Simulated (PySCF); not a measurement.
Isomers of C4H12BP and their computed core-level spectra.

Level of theory: PySCF 2.14.0, delta-SCF UKS SCAN, pcX-2 on the ionised atom, pcseg-1 elsewhere, spin-free X2C. Geometries: PBE0-D3(BJ)/def2-SVP; isolated species, one conformer each.

Line lists (1s up to Mg, 2p3/2 beyond; areas count atoms within a level, one atom standing for each set equivalent by bonding):
1. B 1s: 195.30 eV; C 1s: 289.91 (area 1), 290.04 (area 1), 290.44 (area 1), 290.47 (area 1) eV; P 2p3/2: 135.92 eV
2. B 1s: 193.10 eV; C 1s: 290.50 (area 1), 291.09 (area 1), 291.16 (area 1), 291.21 (area 1) eV; P 2p3/2: 137.28 eV
3. B 1s: 195.22 eV; C 1s: 290.07 (area 1), 290.33 (area 3) eV; P 2p3/2: 136.15 eV

Structures:
A. `CCCB(C)P`
B. `CC(C)(C)BP`
C. `[BH3-][P@@H+](C)CC=C`

**Question.** Which list belongs to which compound?

**Answer.** 
- 1 = A: another candidate has the same counts of sites, so positions decide. B 1s: 195.30 three-coordinate boron; C 1s: 289.91 sp3 carbon bound to boron, 290.04 sp3 carbon bound to boron, 290.44 chain CH2 carbon, 290.47 methyl carbon; P 2p3/2: 135.92 three-coordinate phosphorus.
- 2 = C: another candidate has the same counts of sites, so positions decide. B 1s: 193.10 four-coordinate boron; C 1s: 290.50 terminal =CH2 carbon, 291.09 alkene CH carbon, 291.16 sp3 carbon bound to phosphorus, 291.21 sp3 carbon bound to phosphorus; P 2p3/2: 137.28 phosphorus bonded to B, 2 C and H.
- 3 = B: no other candidate has these counts of sites. B 1s: 195.22 three-coordinate boron; C 1s: 290.07 sp3 carbon bound to boron, 290.33 methyl carbon (×3); P 2p3/2: 136.15 three-coordinate phosphorus.

For 2p shells one spin-free hole was relaxed; a mean-field spin–orbit operator and the ground-state splitting of the three 2p orbitals were then diagonalised within the shell. The shell's mean is (2 × 2p3/2 + 2p1/2)/3, and the degeneracies 2j + 1 give areas of 2:1. 1 of these hole states is spin-contaminated (⟨S²⟩ 0.90, against 0.75; counted from 0.85) and less certain.

Timing: 3 timed runs behind this (inputs of 18 atoms) took 90 s to 2.3 min of wall time each, on one thread of Arm Neoverse N1 or Arm Neoverse V1. The hosts were shared with other jobs, which can slow a run.
